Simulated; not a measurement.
Spin states of [Ga(Et)2]+ (C[CH2][Ga+][CH2]C). Each multiplicity (1, 3) was relaxed separately from this start (or a copy with other small noise):

```xyz
15

Ga    -0.1008    -0.0225     0.2518
C      1.6582    -0.8738     1.0459
C      1.6830    -2.3754     0.7119
H      1.6086    -0.6630     2.1385
H      2.5168    -0.3392     0.5819
H      1.6757    -2.5264    -0.3306
H      0.8520    -2.8453     1.1711
H      2.5901    -2.7948     1.1336
C     -1.8452     0.9439    -0.6518
C     -1.5553     2.3051    -1.1080
H     -2.5434     0.9256     0.1709
H     -2.1584     0.2433    -1.4303
H     -0.7565     2.3473    -1.8769
H     -1.2018     2.9270    -0.2525
H     -2.4229     2.7482    -1.5557
```

Charge 1. Energies are electronic, without zero-point terms. Only these multiplicities were tried. The multiplicity alone is fixed; the spatial state is the one that the search reached.

Q: Which multiplicity is lowest with PBE0/def2-TZVP (unrestricted), and by how much?

A: Singlet < triplet. The singlet lies lowest; the triplet follows 48.0 kcal/mol above it.

```json
[
 {"state": "singlet", "ΔE (kcal/mol)": "0.0", "<S²>": "0.00", "point group": "C2", "bonding": "same bonds, linear", "Hessian": "very flat minimum (lowest mode 6i cm⁻¹; its symmetry is not resolved)"},
 {"state": "triplet", "ΔE (kcal/mol)": "48.0", "<S²>": "2.02", "point group": "C1", "bonding": "same bonds, bent, 97°", "Hessian": "minimum"}
]
```

- singlet: distances Ga1–C2 1.932 Å, Ga1–C9 1.932 Å; angles at Ga1 179°.
- triplet: distances Ga1–C2 2.233 Å, Ga1–C9 2.231 Å; angles at Ga1 97°.
